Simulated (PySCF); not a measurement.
A TDDFT job was run through a driver script with this input:

```
{"job": {"kind": "uv", "xc": "CAM-B3LYP", "basis": "def2-SVPD", "nstates": 8, "ntriplets": 3}, "charge": 0, "multiplicity": 1}
B     -2.460968    -1.122117     0.154722
C     -1.180998    -0.257641     0.161851
C     -1.236459     1.053237    -0.137159
S      0.034062     2.261114    -0.158431
Se     1.532431     1.456132    -1.540162
C      2.558705     0.384643    -0.350219
C      2.077812    -0.562196     0.449699
Se     0.353147    -1.273401     0.765600
H     -3.470771    -0.646002    -0.183846
H     -2.400078    -2.239276     0.493166
H     -2.200758     1.492350    -0.351104
H      3.621755     0.576937    -0.395670
H      2.767731    -1.123292     1.073824
```

The program printed:

```
coarse grid: 59240 points
cycle   1  E = -5380.7924700794  dE = -5.530e-01  |g| = 3.344e-01  |ddm| = 6.336e+00
cycle   2  E = -5380.8133895244  dE = -2.092e-02  |g| = 2.316e-01  |ddm| = 1.312e+00
cycle   3  E = -5380.8213749845  dE = -7.985e-03  |g| = 7.356e-02  |ddm| = 6.247e-01
cycle   4  E = -5380.8226520138  dE = -1.277e-03  |g| = 3.336e-02  |ddm| = 1.795e-01
cycle   5  E = -5380.8229257664  dE = -2.738e-04  |g| = 6.624e-03  |ddm| = 7.331e-02
cycle   6  E = -5380.8229411413  dE = -1.537e-05  |g| = 1.671e-03  |ddm| = 1.963e-02
cycle   7  E = -5380.8229430497  dE = -1.908e-06  |g| = 9.091e-04  |ddm| = 6.473e-03
final grid: 120800 points
cycle   8  E = -5380.8228825164  dE = -2.778e-07  |g| = 1.058e-03  |ddm| = 5.400e-03
cycle   9  E = -5380.8228823944  dE =  1.220e-07  |g| = 1.344e-03  |ddm| = 4.534e-03
cycle  10  E = -5380.8228828730  dE = -4.785e-07  |g| = 1.208e-04  |ddm| = 2.355e-03
cycle  11  E = -5380.8228828825  dE = -9.581e-09  |g| = 6.243e-05  |ddm| = 3.562e-04
cycle  12  E = -5380.8228828880  dE = -5.410e-09  |g| = 1.811e-05  |ddm| = 4.371e-04
cycle  13  E = -5380.8228828881  dE = -1.073e-10  |g| = 5.155e-06  |ddm| = 5.413e-05
converged SCF energy = -5380.8228828881

Static polarisability (au): isotropic 136.541, principal 93.824 143.688 172.111

Singlet excitations
state   eV       nm        f      main configurations
  1   3.0438    407.3   0.03947   H->L 0.95
  2   3.5875    345.6   0.00134   H-1->L 0.55, H->L+1 0.32, H-1->L+1 0.09
  3   3.9755    311.9   0.05163   H->L+1 0.55, H-1->L 0.24
  4   4.4099    281.1   0.01008   H-2->L 0.77
  5   4.6543    266.4   0.02437   H-1->L+1 0.70, H-1->L 0.15
  6   5.0261    246.7   0.00841   H->L+2 0.63
  7   5.1528    240.6   0.01442   H-3->L 0.62, H-4->L 0.18, H-2->L+1 0.10
  8   5.2857    234.6   0.00465   H-4->L 0.42, H-2->L+1 0.26

Triplet excitations (Tamm-Dancoff, eV): 2.2865 2.9770 3.3505
```

Theory: TDDFT CAM-B3LYP/def2-SVPD, vertical, gas phase, core orbitals frozen in the response in PySCF. One conformer (not necessarily the lowest) at the GFN2-xTB geometry, without solvent, vibrations or thermal averaging. The CAM-B3LYP/def2-SVPD calculation is non-relativistic and has no spin–orbit coupling, an omission that weighs most on selenium.

(1) Which orbital energies lie behind H and L?

(2) What is the polarisability anisotropy, √(½[(α1 − α2)² + (α2 − α3)² + (α3 − α1)²])?

(3) Give the mean polarisability in Å³.

(4) What share of the summed oscillator strength falls to the strongest level in this window?

(5) Does any listed singlet fall in the visible range?

(6) Write the structure that the coordinates describe.

Results:

(1) HOMO -7.39 eV and LUMO -1.65 eV, a gap of 5.74 eV; state 1 differs from that by -2.69 eV.

(2) 68.64 au.

(3) 136.54 au × 0.148185 = 20.23 Å³.

(4) State 3 at 312 nm: 0.0516 of 0.1544, or 33%.

(5) S1 lies in the visible range (380 to 750 nm), at 407 nm, f = 0.039; light of that wavelength is violet, and its complementary colour is yellow-green; a Tamm–Dancoff triplet lies at 542 nm, without intensity as long as spin–orbit coupling is left out.

(6) `Bc1cs[se]cc[se]1` (C4H5BSSe2), point group C1.

The SCF starts on a coarse grid; the energy jumps when the final grid takes over, and dE counts afresh there. H and L stand for HOMO and LUMO.

The TDDFT CAM-B3LYP/def2-SVPD run behind this (13 atoms in its input) needed 1.7 min on one thread of Arm Neoverse V1, with a peak memory of 1.2 GiB. The host was shared, so the time is rough.
